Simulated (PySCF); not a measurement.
Molecule: `C#C[C@@H]([SiH3])[C@@H](C)[SiH3]`, C5H12Si2.

Bonds (- single, = double, # triple, : aromatic): C1#C2, C2-C3, C3-Si4, C3-C5, C5-C6, C5-Si7. C1 carries H8; C3 carries H9; Si4 carries H10, H11, H12; C5 carries H13; C6 carries H14, H15, H16; Si7 carries H17, H18, H19. Stereochemistry as in C#C[C@@H]([SiH3])[C@@H](C)[SiH3].

Frames of a GFN2-xTB Langevin trajectory at 300 K; GIAO PBE0/pcSseg-1 shieldings in PySCF, gas phase, non-relativistic; equivalent atoms averaged within each frame.

Scale: ¹³C (σ = 186.93 ppm) and ²⁹Si (σ = 349.16 ppm) and ¹H (σ = 31.72 ppm) against TMS (reference shieldings calculated alike). The references are static minima.

Question: How do the shifts (ppm) fluctuate along the trajectory?

Answer: 
```
         time (fs)     C2    C1    C5    C3    C6    Si7    Si4  H17/H18/H19  H10/H11/H12    H9
               250   90.1  82.8  24.2  21.1  18.4  -68.0  -70.7         4.22         3.86  2.42
               425   88.7  81.1  19.6  18.0  14.7  -56.7  -73.3         3.97         4.45  3.87
               625   90.7  81.2  21.6  22.7  10.7  -71.1  -44.8         3.33         4.40  3.82
               800   97.9  78.7  33.2  24.6  18.2  -71.1  -60.5         3.65         4.05  2.59
              1000  100.3  86.8  17.8  25.3  17.1  -48.7  -26.4         4.39         4.43  3.12
    mean of frames   93.5  82.1  23.3  22.3  15.8  -63.1  -55.1         3.91         4.24  3.16
standard deviation    5.2   3.0   6.1   2.9   3.2   10.0   19.6         0.43         0.27  0.67
```

5 frames give an uncertainty of the mean of about the standard deviation over 2.2 at best, since frames this close in time may not be independent; classical motion lacks zero-point vibration, and the reference would need the same averaging.

Cost: 5 timed runs behind this (PBE0/pcSseg-1 NMR shielding; inputs of 19 atoms) took 27 to 37 s of wall time each (median 27 s), on one thread of Arm Neoverse V1. The hosts were shared, so the times are rough.
